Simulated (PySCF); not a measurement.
## What settings do to a single point of [Ra(CH3)3]−

The sound run of [Ra(CH3)3]− (singlet) uses PySCF 2.14.0, RKS PBE0, Ra CRENBL with ECP78, C def2-SVP, H def2-SVP; non-relativistic Hamiltonian with scalar-relativistic core potentials where named; density fitting; no spin-orbit coupling, grid (50, 194), threshold 1e-8 Eh and 55 cycles, at the relaxed geometry:

```xyz
13

Ra    0.0000    0.0000    0.6810
C     2.8299   -0.0045   -0.0051
H     3.1009    0.7337   -0.7933
H     3.4979    0.2506    0.8514
H     3.2184   -0.9782   -0.3814
C    -1.4110    2.4530   -0.0051
H    -2.1859    2.3186   -0.7933
H    -1.9660    2.9040    0.8514
H    -0.7621    3.2763   -0.3814
C    -1.4188   -2.4485   -0.0051
H    -0.9150   -3.0524   -0.7933
H    -1.5319   -3.1546    0.8514
H    -2.4563   -2.2981   -0.3814
```

There Ra1 has a Mulliken charge of 0.99 e and the dipole about the centre of mass is 4.96 D. Each run below changes one thing and starts from free metal ions and neutral atoms unless it says otherwise; with 55 cycles, smearing, a level shift and second-order steps follow where DIIS fails, and their cycles count. Energy shifts count from the sound run.

```csv
change,outcome,cycles,energy shift (eV),largest force component (eV/Å),charge on Ra1 (e),dipole about the centre of mass (D)
start from a density of up to 30 smeared cycles (not counted),converged,7,0.0000,0.01,0.99,4.96
"spin (2S) set to 3, limit 65 cycles",refused,–,–,–,–,–
```

Task: One further run converged with energy shift (eV) 0.95, largest force component (eV/Å) 2.35, charge on Ra1 (e) 1.03, dipole about the centre of mass (D) 4.42. Which change was it?
A. grid (30, 86)
B. cycle limit 5
C. all coordinates × 0.94

Result: C.

Task: And the other changes listed?

Result: 
```json
{"change": "grid (30, 86)", "outcome": "converged", "cycles": "10", "energy shift (eV)": "-0.0007", "largest force component (eV/Å)": "0.02", "charge on Ra1 (e)": "0.99", "dipole about the centre of mass (D)": "4.96"}
{"change": "cycle limit 5", "outcome": "not converged", "cycles": "5", "energy shift (eV)": "–", "largest force component (eV/Å)": "–", "charge on Ra1 (e)": "–", "dipole about the centre of mass (D)": "–"}
```

Forces carry noise of the integration grid, about 0.01 to 0.03 eV/Å.

Cost: 6 of the runs behind this (PySCF; inputs of 13 atoms; 1 unconverged or failed) lasted 1.7 s to 1.7 min of wall time each (median 5.6 s), on 2 threads of Arm Neoverse V1. The hosts were shared with other jobs, which can slow a run.
